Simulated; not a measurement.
A set of 12 reactions (hydrogenolysis), with CCSD(T)/CBS values in kJ/mol:

| reaction | ΔE |
| --- | --- |
| `C=NC1C=N1` + H₂ → `C1=NC1` + `C=N` | -45.3 |
| `N=CC(F)F` + H₂ → `N=CCF` + H–F | -74.6 |
| `FC[O][SnH3]` + H₂ → `C[O][SnH3]` + H–F | -55.2 |
| `SC[SiH2][SbH2]` + H₂ → `[SiH3][SbH2]` + CH₃SH | -19.1 |
| `C[CH2][Al]([OH])[SH]` + H₂ → `[CH3][Al]([OH])[SH]` + CH₄ | -86.2 |
| `FC(F)=C(F)Cl` + H₂ → `FC=C(F)F` + HCl | -97.6 |
| `[CH3][Zn][N](C)C` + H₂ → `C[N](C)[ZnH]` + CH₄ | -37.4 |
| `N[SiH2][SiH](F)S` + H₂ → `N[SiH2][SiH2]F` + H₂S | 55.1 |
| `C[S][Mg][O][SiH3]` + H₂ → `C[S][MgH]` + `O[SiH3]` | 144.3 |
| `N=C(S)[SiH2]O` + H₂ → `N=C([SiH3])S` + H₂O | 81.1 |
| `OCO[SiH2]O` + H₂ → `OCO[SiH3]` + H₂O | 101.4 |
| `BN(C)[SiH2]C` + H₂ → `BN(C)[SiH3]` + CH₄ | -21.0 |

Program: an electronic-structure code. Geometries: PBE0-D4/def2-TZVP. ΔE: electronic, gas phase. CBS: MP2 limit from def2 TZ/QZ plus the TZ coupled-cluster correction, frozen cores. This one scheme is used for every species. DFT in def2-TZVPP. B3LYP here is the variant with VWN-RPA as its local correlation; programs differ in this. Elements past krypton have def2 core potentials. For Mg, Sb, Sn outer-core shells are correlated without core-valence functions, which leaves a few kJ/mol of doubt a bond. Scalar relativity is left out up to krypton. One conformer a species, not always the lowest.

Question: Give the mean, mean absolute and largest difference (level minus CCSD(T)/CBS, kJ/mol) for: PBE-D4, r2SCAN-D4, PBE0-D4, B3LYP-D4, ωB97M-V, PBE, PBE0, B3LYP, MP2/def2-TZVPP, CCSD/def2-TZVPP, CCSD(T)/def2-TZVPP, HF/def2-QZVPP, MP2/def2-QZVPP, MP2/CBS(def2). (Estimate.)

Answer: Computed: 
```tsv
level	mean	mean absolute	largest
PBE-D4	3.3	8.0	-19.9
r2SCAN-D4	5.1	7.6	17.2
PBE0-D4	-1.0	5.5	-20.1
B3LYP-D4	0.4	5.5	12.1
ωB97M-V	0.7	5.4	-15.7
PBE	-1.3	8.1	-22.7
PBE0	-5.0	7.3	-22.7
B3LYP	-7.0	10.1	-19.3
MP2/def2-TZVPP	3.7	3.7	7.2
CCSD/def2-TZVPP	-6.1	6.8	-12.4
CCSD(T)/def2-TZVPP	-1.7	3.4	-10.0
HF/def2-QZVPP	-18.3	20.2	-35.8
MP2/def2-QZVPP	4.7	5.7	7.9
MP2/CBS(def2)	5.4	6.9	10.8
```

The largest T1 diagnostic in the set is 0.015, for `C[N](C)[ZnH]` (customary mark 0.02).

CCSD(T)/CBS is a level of theory with its own doubt, and the functionals carry their triple-zeta basis error, so these figures describe this set and don't rank the functionals.

Wall-clock times of runs on species here (2 to 15 atoms): PBE-D4/def2-TZVPP single point (33 runs), 0.1 to 6.5 s each on 2 to 4 threads, plus one NVIDIA H100 GPU for one of the runs; r2SCAN-D4/def2-TZVPP single point (33 runs), 0.2 to 12 s each on 2 to 4 threads, plus one NVIDIA H100 GPU for one of the runs; PBE0-D4/def2-TZVP relaxation (33 runs), 0.15 s to 2.1 min each on 2 to 4 threads, plus one NVIDIA H100 GPU for 3 of the runs; PBE0-D4/def2-TZVP vibrational analysis (28 runs), 0.15 s to 3.8 min each on 2 to 4 threads, plus one NVIDIA H100 GPU for 3 of the runs. They ran on various AMD EPYC, Arm Neoverse and Intel Xeon processors (where recorded). Some hosts and some GPUs were shared, so the times are rough. The program was a development build.
